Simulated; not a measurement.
Question: All-electron atom: Cf in [Rn] 5f10 7s2 (the NIST ground configuration). All-electron calculation, scalar-relativistic Kohn-Sham, LDA (Slater exchange, Perdew-Wang correlation), spin-polarised, spherical densities, point nucleus; open shells are filled with parallel spins first (spin-orbit coupling, left out, can overturn this in heavy ions). Program: a radial shooting solver on a logarithmic mesh with Libxc functionals. Some entries of the table are withheld. Estimate them.

orbital,occ.,eigenvalue (eV),<r> (bohr),<1/r> (bohr^-1)
1s down,1,-135736.9,0.01237,138.9
1s up,1,-135736.9,0.01237,138.9
2s up,1,-26013.22,0.05192,32.73
2s down,1,-26013.18,0.05192,32.73
2p up,3,-21061.39,0.04937,26.20
2p down,3,-21061.36,0.04937,26.20
3s up,1,-6697.493,0.1342,11.97
3s down,1,-6696.999,0.1342,11.97
3p up,3,-5344.874,0.1401,10.16
3p down,3,-5344.356,0.1401,10.16
3d up,5,-4292.222,0.1279,9.353
3d down,5,-4291.800,0.1279,9.354
4s up,1,-1766.482,0.2888,5.242
4s down,1,-1766.115,0.2888,5.242
4p up,3,-1326.322,0.3142,4.518
4p down,3,-1325.982,0.3142,4.518
4d up,5,-925.9395,0.3249,4.078
4d down,5,-925.5648,0.3248,4.078
4f up,7,-515.6090,0.3157,3.741
4f down,7,-515.0886,0.3157,3.741
5s up,1,-403.3133,0.5886,2.416
5s down,1,-401.7530,0.5879,2.420
5p up,3,-262.9585,0.6673,2.056
5p down,3,-261.0277,0.6664,2.060
5d up,5,-127.3849,0.7736,1.722
5d down,5,-125.1752,0.7727,1.725
6s up,1,-57.4313,1.297,1.023
6s down,1,-55.4672,1.304,1.017
6p up,3,-24.9691,1.652,0.7836
6p down,3,-23.5704,1.673,0.7728
5f up,7,-5.1201,1.190,(1)
7s up,1,-4.2648,3.850,0.3243
7s down,1,-4.0761,3.929,0.3172
5f down,3,-3.0613,1.230,(2)
6d up,0,(3),3.663,(4)
7p up,0,-0.9526,6.138,0.2015
7p down,0,-0.9071,6.258,0.1976
6d down,0,(5),4.022,(6)

Answer: 
(1) 5f up <1/r> (bohr^-1): 1.140
(2) 5f down <1/r> (bohr^-1): 1.119
(3) 6d up eigenvalue (eV): -1.0892
(4) 6d up <1/r> (bohr^-1): 0.3689
(5) 6d down eigenvalue (eV): -0.7817
(6) 6d down <1/r> (bohr^-1): 0.3390

The run behind this took 0.72 s (wall time) on one thread (processor not recorded).
